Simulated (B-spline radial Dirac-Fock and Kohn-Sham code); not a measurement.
**The K (1s) hole of rutherfordium ions: width and yield against charge**

Calculated with a B-spline atomic structure program, using one-electron (LDA, Dirac) transition rates at Dirac-Fock energies. Tabulated ground configurations, configuration averages; single configurations, so decays that open only by mixing (as 1s 2s² with 1s 2p² in Be-like ions) are missing and such tiny yields are far too low.

| ion | configuration | radiative (eV) | non-radiative (eV) | yield |
| --- | --- | --- | --- | --- |
| Rf | [Rn] 5f14 6d2 7s2 | 148 | 2.67 | 0.982 |
| Rf⁺ | [Rn] 5f14 6d1 7s2 | 148 | 2.67 | 0.982 |
| Rf²⁺ | [Rn] 5f14 7s2 | 148 | 2.67 | 0.982 |
| Rf³⁺ | [Rn] 5f14 7s1 | 148 | 2.67 | 0.982 |
| Rf⁴⁺ | [Rn] 5f14 | 148 | 2.67 | 0.982 |
